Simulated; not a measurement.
Reactions of C2H7BZn (`B[CH](C)[ZnH]`).

Isolated molecules relaxed with PBE0-D4/def2-TZVP; ΔE leaves out vibrations. CCSD(T)/CBS is the MP2 limit (def2-TZVPP, def2-QZVPP) plus CCSD(T) − MP2 in def2-TZVPP, frozen cores. This one scheme is used for every species. Elements past krypton have def2 core potentials. For Sn outer-core shells are correlated without core-valence functions, which leaves a few kJ/mol of doubt a bond. Scalar relativity is left out up to krypton. One conformer a species, not always the lowest. Close contacts that the SMILES don't draw, and that count in the energies: Cl···B 2.13 Å in `BC(C)Cl`.

Order these by ΔE at CCSD(T)/CBS, lowest first. (Estimate.)
A. `B[CH](C)[ZnH]` + `FC([SiH3])B[SiH3]` → `BC([SiH3])B[SiH3]` + `C[CH](F)[ZnH]`
B. `B[CH](C)[ZnH]` + `O[SiH](O)[SiH3]` → `BO[SiH](O)[SiH3]` + `C[CH2][ZnH]`
C. `B[CH](C)[ZnH]` + `CB[SiH2]S` → `C[BH][ZnH]` + `BC(C)[SiH2]S`
D. `B[CH](C)[ZnH]` + `N[SiH2]F` → `B[SiH](N)F` + `C[CH2][ZnH]`
E. `B[CH](C)[ZnH]` + `[OH][SnH]([F])[F]` → `[BH2][SnH]([OH])[F]` + `C[CH](F)[ZnH]`
F. `B[CH](C)[ZnH]` + `N#CO` → `BOC#N` + `C[CH2][ZnH]`
G. `B[CH](C)[ZnH]` + `Cl[SiH]1N[SiH2]1` → `[ZnH][SiH]1N[SiH2]1` + `BC(C)Cl`
H. `B[CH](C)[ZnH]` + `OCO[SiH3]` → `BOCO[SiH3]` + `C[CH2][ZnH]`

H (-0.90 eV), B (-0.79 eV), F (-0.68 eV), A (-0.02 eV), C (+0.34 eV), D (+0.93 eV), G (+1.59 eV), E (+2.27 eV).

Largest T1 diagnostic: 0.016, for `BOC#N`.

Wall times of runs on species here (4 to 15 atoms): PBE0-D4/def2-TZVPP single point (21 runs), 1.6 to 6 s each on 2 to 4 threads; CCSD(T)/def2-TZVPP single point (16 runs), 4.2 s to 15 min each on 2 to 4 threads, plus one NVIDIA H100 GPU for one of the runs. They ran on various AMD EPYC, Arm Neoverse and Intel Xeon processors (where recorded). Some hosts and some GPUs were shared, so the times are rough. The program was a development build.
